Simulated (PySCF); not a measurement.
Stepwise substitution at one centre (In CH3-N(CH3)2). Isolated molecules, 0 K electronic values unless said otherwise. One relaxed conformer stands for each flexible species; it need not be the lowest. Strings in code marks are SMILES.

Computed with PySCF with ωB97X-D3(BJ)/def2-TZVP // B3LYP-D3(BJ)/def2-SVP. 

```csv
species,HOMO (eV),HOMO–LUMO gap (eV)
0 of 3 CH3 replaced by N(CH3)2,-9.32,?
1 of 3 CH3 replaced by N(CH3)2 (`C[N](C)[In]([CH3])[CH3]` (C–N–In–C torsion 180°)),-7.94,8.96
"2 of 3 CH3 replaced by N(CH3)2 (`C[N](C)[In]([CH3])[N](C)C` (C–N–In–N torsion 13°, N–In–N–C torsion 11°))",-7.84,?
3 of 3 CH3 replaced by N(CH3)2,-8.05,9.03
```

### Question
What belongs in the gaps?

### Answer

- 0 of 3 CH3 replaced by N(CH3)2, HOMO–LUMO gap (eV): 10.11
- 2 of 3 CH3 replaced by N(CH3)2 (`C[N](C)[In]([CH3])[N](C)C` (C–N–In–N torsion 13°, N–In–N–C torsion 11°)), HOMO–LUMO gap (eV): 9.06
